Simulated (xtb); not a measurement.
C₃H₃, doublet, geometry from GFN2-xTB, atoms displaced at random by about 0.06 Å a coordinate; xtb 6.7.1 with GFN2-xTB.

A correct input:

xtb was given this input:
```
$ xtb mol.xyz --gfn 2 --chrg 0 --uhf 1 --ohess --json

# file mol.xyz
6

C      0.11025215     0.01317234     0.74683568
C      0.09258787    -0.72629504    -0.35446501
C      0.00067636     0.68512535    -0.35409319
H     -0.72100226     0.09737180     1.64062982
H      0.13541180    -1.59221338    -1.01938769
H     -0.02271779     1.69559152    -0.92644712
```

It converges to -7.75026 Eh.

Edit:
```diff
-$ xtb mol.xyz --gfn 2 --chrg 0 --uhf 1 --ohess --json
+$ xtb mol.xyz --gfn 2 --chrg 0 --uhf 1 --ohess --solvent --json
```

Question: What does the program do after this edit?

Answer: An option is misspelt. The program ignores the option; the run is otherwise unchanged.

Edit:
```diff
-$ xtb mol.xyz --gfn 2 --chrg 0 --uhf 1 --ohess --json
+$ xtb mol.xyz --gfn 2 --chrg 0 --uhf 1 --ohess --alpb benzee --json
```

Question: What does the program do after this edit?

Answer: The solvent name is misspelt. The program stops before any SCF cycle: `-1- solv_model_loadInternalParam: solvent: 'benzee' is not parametrized`.

Edit:
```diff
-$ xtb mol.xyz --gfn 2 --chrg 0 --uhf 1 --ohess --json
+$ xtb mol.xyz --gfn 3 --chrg 0 --uhf 1 --ohess --json
```

Question: What does the program do after this edit?

Answer: --gfn 3 names no method. The program accepts it and gives the same energy as the correct input, -7.75026 Eh, so here the slip does no harm.
